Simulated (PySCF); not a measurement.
Compound: C6H14O2Si.
Atom-mapped SMILES: `[CH3:1][O:2][SiH:3]([O:4][CH3:5])[CH:6]1[CH2:7][CH2:8][CH2:9]1` (hydrogens: H10, H11, H12 on C1; H13 on Si3; H14, H15, H16 on C5; H17 on C6; H18, H19 on C7; H20, H21 on C8; H22, H23 on C9)

The same species was optimised twice, with GFN2-xTB and with PBE0-D3(BJ)/def2-SVP (PySCF), and the same property calculations (PySCF, gas phase) were run on both structures.

| coordinate | GFN2-xTB | PBE0-D3(BJ)/def2-SVP | change |
| --- | --- | --- | --- |
| O2–Si3 (Å) | 1.616 | 1.655 | +0.039 |
| Si3–O4 (Å) | 1.631 | 1.666 | +0.035 |
| Si3–C6 (Å) | 1.894 | 1.860 | -0.034 |
| C6–C7 (Å) | 1.541 | 1.553 | +0.012 |
| C6–C9 (Å) | 1.545 | 1.553 | +0.008 |
| C8–C9 (Å) | 1.533 | 1.539 | +0.006 |
| C7–C8 (Å) | 1.534 | 1.539 | +0.005 |
| C1–O2 (Å) | 1.399 | 1.400 | +0.001 |
| O4–C5 (Å) | 1.396 | 1.396 | 0.000 |
| Si3–O4–C5 (°) | 128.7 | 125.4 | -3.3 |
| C1–O2–Si3 (°) | 127.9 | 125.0 | -2.9 |
| O2–Si3–C6 (°) | 104.7 | 105.6 | +0.9 |
| C7–C6–C9 (°) | 88.8 | 87.9 | -0.9 |
| C6–C7–C8 (°) | 89.6 | 88.7 | -0.9 |
| O4–Si3–C6 (°) | 113.3 | 112.5 | -0.8 |
| C6–C9–C8 (°) | 89.5 | 88.8 | -0.7 |
| O2–Si3–O4 (°) | 105.8 | 106.4 | +0.6 |
| C1–O2–Si3–O4 (°) | -51 | -54 | -3 |
| O2–Si3–O4–C5 (°) | -174 | 172 | -14 |
| O2–Si3–C6–C7 (°) | -34 | -46 | -12 |

Rotational constants: A = 1734, B = 1032, C = 749.0 MHz (GFN2-xTB) against A = 1763, B = 985.6, C = 732.6 MHz (PBE0-D3(BJ)/def2-SVP). Point groups within 0.08 Å: C1 and C1.

On the GFN2-xTB structure: HOMO (eV) -7.31 [PBE0/pcSseg-1]; LUMO (eV) 1.13 [PBE0/pcSseg-1]; dipole (D) 1.14 [PBE0/pcSseg-1]; GIAO shielding of C1/C5 (mean) (ppm) 135.1 [PBE0/pcSseg-1]; GIAO shielding of O2/O4 (mean) (ppm) 320.3 [PBE0/pcSseg-1]; GIAO shielding of Si3 (ppm) 376.4 [PBE0/pcSseg-1]; GIAO shielding of C6 (ppm) 165.6 [PBE0/pcSseg-1]; GIAO shielding of C7/C9 (mean) (ppm) 165.2 [PBE0/pcSseg-1]; GIAO shielding of C8 (ppm) 164.4 [PBE0/pcSseg-1].

Q: What do these properties become on the PBE0-D3(BJ)/def2-SVP structure?

A: 
```csv
property,level,on GFN2-xTB,on PBE0-D3(BJ)/def2-SVP,change
HOMO (eV),PBE0/pcSseg-1,-7.31,-7.44,-0.13
LUMO (eV),PBE0/pcSseg-1,1.13,1.14,+0.01
dipole (D),PBE0/pcSseg-1,1.14,1.15,+0.01
"energy, GFN2-xTB geometry as zero (kcal/mol)",PBE0/pcSseg-1,0.0,-2.2,-2.2
GIAO shielding of C1/C5 (mean) (ppm),PBE0/pcSseg-1,135.1,133.2,-1.9
GIAO shielding of O2/O4 (mean) (ppm),PBE0/pcSseg-1,320.3,315.0,-5.3
GIAO shielding of Si3 (ppm),PBE0/pcSseg-1,376.4,367.0,-9.4
GIAO shielding of C6 (ppm),PBE0/pcSseg-1,165.6,163.1,-2.5
GIAO shielding of C7/C9 (mean) (ppm),PBE0/pcSseg-1,165.2,161.2,-4.0
GIAO shielding of C8 (ppm),PBE0/pcSseg-1,164.4,159.1,-5.3
```

The heavy atoms differ by 0.164 Å rms after alignment. Among bonds between heavy atoms O2–Si3 changes most (+0.039 Å). Changes are differences of the printed values. Neither structure is proved a minimum here.

Shape of the structure used: `[CH3:1][O:2][SiH:3]([O:4][CH3:5])[CH:6]1[CH2:7][CH2:8][CH2:9]1`: C1–O2–Si3–O4 -54°, O2–Si3–O4–C5 172°, O2–Si3–C6–C7 -46°.

Wall times with 23 atoms in the input: PBE0/pcSseg-1 NMR shielding (2 runs), 57 s each; PBE0-D3(BJ)/def2-SVP geometry optimisation, 4.7 min. They ran on one thread of Arm Neoverse V1. This isn't a like-for-like benchmark. The hosts were shared with other jobs.
